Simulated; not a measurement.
Reactions of `F[SiH2][S][AlH2]`.

Gas-phase electronic energies from the program, PBE0-D4/def2-TZVP geometries. CCSD(T)/CBS adds triple-zeta CCSD(T) − MP2 to the extrapolated MP2 energy (def2 sets, frozen cores). This one scheme is used for every species. Functionals use def2-TZVPP. For Ge outer-core shells are correlated without core-valence functions, which leaves a few kJ/mol of doubt a bond. Scalar relativity is left out up to krypton. Each species was taken in one conformer, which may not be the lowest.

```
                                                             reaction  HF/CBS(def2) (kcal/mol)  CCSD/CBS(def2) (kcal/mol)  B2PLYP (kcal/mol)  ωB97M-V (kcal/mol)  CCSD(T)/CBS(def2) (kcal/mol)
`F[SiH2][S][AlH2]` + `[OH][GeH3]` → `F[SiH2][O][GeH3]` + `[AlH2][SH]`                    -19.9                      -15.1              -15.4               -14.1                         -14.3
 `F[SiH2][S][AlH2]` + `BN[SiH3]` → `BN([SiH3])[SiH2]F` + `[AlH2][SH]`                      1.3                        2.4                3.1                 3.0                           2.7
             `F[SiH2][S][AlH2]` + `NCF` → `FCN[SiH2]F` + `[AlH2][SH]`                     -0.3                        1.5                1.2                 1.7                           2.0
       `F[SiH2][S][AlH2]` + `[AlH3]` → `F[SiH2][AlH2]` + `[AlH2][SH]`                     19.3                       18.9               18.7                20.5                          19.3
             `F[SiH2][S][AlH2]` + `OBS` → `F[SiH2]OBS` + `[AlH2][SH]`                    -13.9                       -9.6               -9.9                -8.5                          -8.8
   `F[SiH2][S][AlH2]` + `O[SiH2]O` → `O[SiH2]O[SiH2]F` + `[AlH2][SH]`                    -19.8                      -14.5              -14.7               -13.2                         -13.5
```

Largest T1 diagnostic: 0.013, for `OBS`.

Wall-clock times of runs on species here (4 to 12 atoms): PBE0-D4/def2-TZVPP single point (14 runs), 0.35 to 3.7 s each; B97M-V/def2-TZVPP single point (11 runs), 1 to 12 s each; wB97M-V/def2-TZVPP single point (14 runs), 1.3 to 16 s each; PBE0-D4/def2-TZVP relaxation (14 runs), 1.1 s to 2.5 min each; CCSD(T)/def2-TZVPP single point (14 runs), 0.85 s to 2.9 min each; PBE0-D4/def2-TZVP vibrational analysis (11 runs), 6 s to 2.2 min each. They ran on 2 to 4 threads of various AMD EPYC, Arm Neoverse and Intel Xeon processors (where recorded). Some hosts were shared with other jobs. The program was a development build.
